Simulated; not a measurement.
Consider the redistribution: `OBO` + `C=[C](F)[AlH][OH]` → `C=C(F)BO` + `[OH][AlH][OH]`.

Isolated molecules relaxed with PBE0-D4/def2-TZVP; ΔE leaves out vibrations. CCSD(T)/CBS is the MP2 limit (def2-TZVPP, def2-QZVPP) plus CCSD(T) − MP2 in def2-TZVPP, frozen cores. This one scheme is used for every species. Each species was taken in one conformer, which may not be the lowest.

```tsv
species	CCSD(T)/CBS(def2) energy (Eh)
`OBO`	-177.05255
`C=[C](F)[AlH][OH]`	-495.51681
`C=C(F)BO`	-278.29807
`[OH][AlH][OH]`	-394.28161
```

Question: Work out ΔE.

Answer: ΔE = (-278.29807) + (-394.28161) − (-177.05255) − (-495.51681) = -0.01032 Eh = -27.1 kJ/mol.

Largest T1 diagnostic among the species: 0.014.

In def2-TZVPP, CCSD(T) changes the Hartree–Fock value by −3.7 kJ/mol (the triples alone add +0.0 kJ/mol) and MP2 changes it by −6.9 kJ/mol.

Wall-clock times of runs on species here: PBE0-D4/def2-TZVP vibrational analysis (3 runs), 11 s to 2.2 min each. They ran on 2 to 4 threads of various Arm Neoverse and Intel Xeon processors. Shared hosts; development build.
